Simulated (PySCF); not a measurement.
Electronic absorption of C2H11OPSi2

Species: C2H11OPSi2.
Z-matrix (Å and degrees, GFN2-xTB geometry), rows numbered from 1:
```
C 
O   1  1.4036
C   2  1.4158  1  114.00
Si  3  1.9142  2  102.28  1  -176.18
Si  4  2.3279  3  101.79  2    27.78
P   4  2.2589  3  106.75  2   150.06
H   1  1.0974  2  111.12  3    59.74
H   1  1.0884  2  106.86  3   179.21
H   1  1.0972  2  111.07  3   -61.37
H   3  1.0993  2  110.24  1   -56.45
H   3  1.0971  2  110.20  1    61.64
H   4  1.4796  3  106.44  2   -93.75
H   5  1.4640  4  112.39  3    47.10
H   5  1.4710  4  111.33  3   165.99
H   5  1.4606  4  111.71  3   -74.90
H   6  1.3833  4   95.89  3    91.59
H   6  1.3814  4   93.86  3  -175.85
```

Level of theory: PySCF 2.14.0, density-fitted response routines, TDDFT PBE0/def2-SVPD, vertical, gas phase, core orbitals frozen in the response.

```
state  E (eV)  E (kJ/mol)  λ (nm)       f  main configurations (H = HOMO, L = LUMO)
   S1    5.93         572   209.2   0.025                                 H→L (94%)
   S2    6.34         612   195.6   0.050                               H→L+1 (84%)
   S3    6.50         628   190.6   0.037                  H→L+2 (69%), H-1→L (15%)
   S4    6.57         634   188.8   0.016                  H-1→L (82%), H→L+2 (10%)
   S5    6.63         640   186.9  0.0025                             H-1→L+1 (87%)
   S6    6.85         661   180.9   0.011                  H-2→L (65%), H→L+3 (25%)
```

Triplets, Tamm–Dancoff:

```tsv
state	E (eV)	λ (nm)	main configurations (H = HOMO, L = LUMO)
T1	5.34	232.4	H→L (67%), H→L+1 (18%)
T2	5.46	227.0	H→L+1 (56%), H→L (14%), H→L+4 (12%)
```

The lowest singlet comes at 209 nm (572 kJ/mol) in the ultraviolet; it is weak; its leading configuration is HOMO→LUMO (94%). The strongest level in the table is S2 at 6.34 eV (196 nm, f = 0.050). Löwdin shares by element: HOMO phosphorus 64%, silicon 15% or more, hydrogen 13% or more; LUMO silicon 46%, phosphorus 23%, hydrogen 10% or more (atoms not listed hold the other 21%). The oscillator strengths of these states sum to 0.140; summed over the whole spectrum of an exact calculation they would give the number of electrons, 74 (Thomas–Reiche–Kuhn). Orbital energies (eV): HOMO-3 -8.50, HOMO-2 -8.23, HOMO-1 -7.76, HOMO -7.39, LUMO -0.19, LUMO+1 0.00, LUMO+2 0.34. Weighted by f, the mean energy of these states is 6.38 eV. No computed singlet lies in the visible range (380 to 750 nm); the lowest, at 209 nm, stands 2.66 eV above its violet end (3.26 eV). Singlets were solved by full linear response, triplets in the Tamm–Dancoff approximation.

One conformer stands for the species.

The TDDFT PBE0/def2-SVPD run behind this (17 atoms in its input) took 32 s on one thread of Arm Neoverse V2, with a peak memory of 0.91 GiB. The host was shared with other jobs.
